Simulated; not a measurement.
Reactions of Cl$_{2}$GeH$_{4}$Si, SMILES `Cl[SiH2][GeH2][Cl]`.

Computed with an electronic-structure code on PBE0-D4/def2-TZVP structures; ΔE is electronic, products minus reactants. CCSD(T)/CBS adds triple-zeta CCSD(T) − MP2 to the extrapolated MP2 energy (def2 sets, frozen cores). This one scheme is used for every species. Functionals use def2-TZVPP. For Br, Ge, Se outer-core shells are correlated without core-valence functions, which leaves a few kJ/mol of doubt a bond. Scalar relativity is left out up to krypton. One conformer a species, not always the lowest.

```tsv
reaction	CCSD(T)/CBS(def2) (kJ/mol)
`Cl[SiH2][GeH2][Cl]` + HBr → `[Cl][GeH2][SiH2]Br` + HCl	0
`Cl[SiH2][GeH2][Cl]` → `[Cl][GeH]` + `[SiH3]Cl`	?
`Cl[SiH2][GeH2][Cl]` + `OC1=CC1` → `OC1=C([SiH2]Cl)C1` + `[Cl][GeH3]`	-24
`Cl[SiH2][GeH2][Cl]` → `[GeH2]` + dichlorosilane	156
`Cl[SiH2][GeH2][Cl]` + `F[Si](F)(S)Cl` → `F[Si](F)(Cl)[S][GeH2][Cl]` + `[SiH3]Cl`	?
`Cl[SiH2][GeH2][Cl]` + NH₃ → `[NH2][GeH2][SiH2]Cl` + HCl	78
`Cl[SiH2][GeH2][Cl]` + `BNC=C` → `BN(C=C)[SiH2]Cl` + `[Cl][GeH3]`	-28
`Cl[SiH2][GeH2][Cl]` + `OC(F)(F)F` → `FC(F)(F)[O][GeH2][Cl]` + `[SiH3]Cl`	-21
`Cl[SiH2][GeH2][Cl]` + CH₄ → `[CH3][GeH2][SiH2]Cl` + HCl	85
`Cl[SiH2][GeH2][Cl]` + H₂Se → `[Cl][GeH2][SeH]` + `[SiH3]Cl`	?
```

Q: Fill in the missing values. (Estimate.)

A: the program gave: `Cl[SiH2][GeH2][Cl]` → `[Cl][GeH]` + `[SiH3]Cl`: +126.8 kJ/mol; `Cl[SiH2][GeH2][Cl]` + `F[Si](F)(S)Cl` → `F[Si](F)(Cl)[S][GeH2][Cl]` + `[SiH3]Cl`: -39.6 kJ/mol; `Cl[SiH2][GeH2][Cl]` + H₂Se → `[Cl][GeH2][SeH]` + `[SiH3]Cl`: -40.6 kJ/mol.

Largest T1 diagnostic: 0.013, for `BNC=C`.

Wall-clock times of runs on species here (2 to 13 atoms): PBE0-D4/def2-TZVPP single point (23 runs), 0.2 to 4.2 s each on 2 to 4 threads, plus one NVIDIA H100 GPU for 2 of the runs; PBE0-D4/def2-TZVP vibrational analysis (18 runs), 1.5 s to 3.5 min each on 2 to 4 threads. They ran on various AMD EPYC, Arm Neoverse and Intel Xeon processors (where recorded). Some hosts and some GPUs were shared, and the program was a development build.
